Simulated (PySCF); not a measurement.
Work out the structure from these simulated measurements.

Formula: C6H15ClSi2.

| Item | Value |
| --- | --- |
| 1H NMR | chemical shifts (computed TMS as zero) by class: 6.65 (1 H), 6.58 (1 H), 5.98 (1 H), 5.79 (1 H), 3.90 (1 H), 3.80 (1 H), 1.17 (9 H) ppm [GIAO PBE0/pcSseg-1] |
| NMR, other nuclei | isotropic shieldings of nuclei other than C and H, by class: 363 (1 Si), 405 (1 Si), 1008 (1 Cl) ppm [GIAO PBE0/pcSseg-1] |
| Dipole | 2.12 D [PBE0/pcSseg-1] |
| 13C NMR | chemical shifts (computed TMS as zero) by class: 147.7 (1 C), 143.5 (1 C), 32.6 (3 C), 24.3 (1 C) ppm [GIAO PBE0/pcSseg-1] |
| Rotational structure | rotational constants A, B, C: 1.215, 0.654, 0.537 GHz [GFN2-xTB] |

The electronic properties come from PySCF, for the isolated species, density fitting. Levels stand in brackets. Isolated species at its GFN2-xTB geometry (one conformer only). Each NMR value is the plain mean over a class of atoms that symmetry, rotation or inversion makes alike.

**Question.** Propose a structure and show how it fits.

**Answer.** Numbering: `[CH2:1]=[CH:2][Si@H:3]([Cl:4])[SiH2:5][C:6]([CH3:7])([CH3:8])[CH3:9]`. Its formula, C6H15ClSi2, gives 1 degree of unsaturation: 0 rings and 1 π bond in the structure found. 6 carbons fall into 4 classes; from least to most shielded: alkene CH carbon [C2] (147.7 ppm), terminal =CH2 carbon [C1] (143.5 ppm), methyl carbon [C7/C8/C9] (32.6 ppm, 3 C), sp3 carbon bound to silicon [C6] (24.3 ppm). Hydrogen classes from least to most shielded: 1 H on an alkene CH carbon, C2 (6.65 ppm), 1 H on a terminal =CH2 carbon, C1 (6.58 ppm), 1 H on a terminal =CH2 carbon, C1 (5.98 ppm), 1 H on a chlorine-bound silicon, Si3 (5.79 ppm), 1 H on an SiH2 silicon, Si5 (3.90 ppm), 1 H on an SiH2 silicon, Si5 (3.80 ppm), 9 H on 3 methyl carbons, C7/C8/C9 (1.17 ppm, a mean of values up to 0.7 ppm apart in this geometry). The other shieldings belong to: 363 ppm, chlorine-bound silicon [Si3]; 405 ppm, SiH2 silicon [Si5]; 1008 ppm, silicon-bound chlorine [Cl4]. The optimised geometry has point group C1 and is an asymmetric top. Structure: `C=C[Si@H](Cl)[SiH2]C(C)(C)C`. Computed isomers that give other values at the same levels: `[SiH3]CC[SiH2][C@@H](Cl)C1CC1` (13C chemical shifts (computed TMS as zero) by class: 57.3 (1 C), 19.3 (1 C), 10.9 (1 C), 8.3 (1 C), 5.0 (1 C), 5.0 (1 C) ppm); `CC(C)C/C=C(\Cl)[SiH2][SiH3]` (13C chemical shifts (computed TMS as zero) by class: 152.0 (1 C), 140.6 (1 C), 42.2 (1 C), 32.7 (1 C), 24.2 (2 C) ppm); `C=C(C)[Si@@H](Cl)CC[SiH2]C` (13C chemical shifts (computed TMS as zero) by class: 154.3 (1 C), 134.0 (1 C), 26.5 (1 C), 12.4 (1 C), 6.1 (1 C), -8.9 (1 C) ppm). The assignments are read from this structure; whether some other isomer fits the data as well wasn't checked. The mirror image fits equally.

The values belong to the conformer `[CH2:1]=[CH:2][Si@H:3]([Cl:4])[SiH2:5][C:6]([CH3:7])([CH3:8])[CH3:9]`: C1–C2–Si3–Cl4 -175°, C2–Si3–Si5–C6 51°, Si3–Si5–C6–C7 -179°.

Timing: 4 timed runs behind this (PBE0/pcSseg-1 NMR shielding; inputs of 24 atoms) needed 69 s to 2.9 min of wall time each, on one thread of various Arm Neoverse and Intel Xeon processors. The hosts were shared with other jobs, which can slow a run.
